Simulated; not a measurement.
Excited configurations of At IV: one electron is placed in a higher orbital outside [Hg] 6p1. The ground configuration is [Hg] 6p2. Calculated with a radial shooting solver on a logarithmic mesh with Libxc functionals: scalar-relativistic Kohn-Sham, BLYP, spin-unpolarised, spherical densities, finite nucleus; Fermi nuclear charge, rms radius 5.5391 fm. Excitation = E - E(ground); binding = E(ion) - E, where the ion is the core of charge +4; n* = 4/sqrt(2 binding) in atomic units, and the quantum defect is n - n*.

outer orbital,excitation (eV),binding (eV),n*,quantum defect,eigenvalue (eV),<r> (bohr)
5f,19.007,18.112,3.467,1.533,-14.043,2.779
6d,14.999,22.120,3.137,2.863,-18.678,3.187
6f,25.896,11.223,4.404,1.596,-9.577,5.816
7s,15.072,22.047,3.142,3.858,-19.317,3.853
7p,19.548,17.571,3.520,3.480,-15.373,4.572
7d,24.613,12.506,4.172,2.828,-10.976,6.047
7f,29.359,7.760,5.296,1.704,-6.712,9.221

The Delta-SCF ionisation energy is 37.119 eV (NIST Atomic Spectra Database: 39.650 eV, semi-empirical). Self-interaction in the functional shifts the binding energies and quantum defects, so they are the method's values and not measured ones. Spin polarisation and multiplet splitting are left out, so open shells lie too high by an amount that depends on their filling. Spin-orbit splitting is averaged out at the scalar-relativistic level.

Beside tabulated values, note that spin-unpolarised runs miss the spin-polarisation part of the exchange energy of open shells, and scalar-relativistic runs lack spin-orbit coupling.

Run times: 9 timed runs behind this took 0.23 to 0.35 s of wall time each (median 0.25 s), on one thread (processor not recorded).
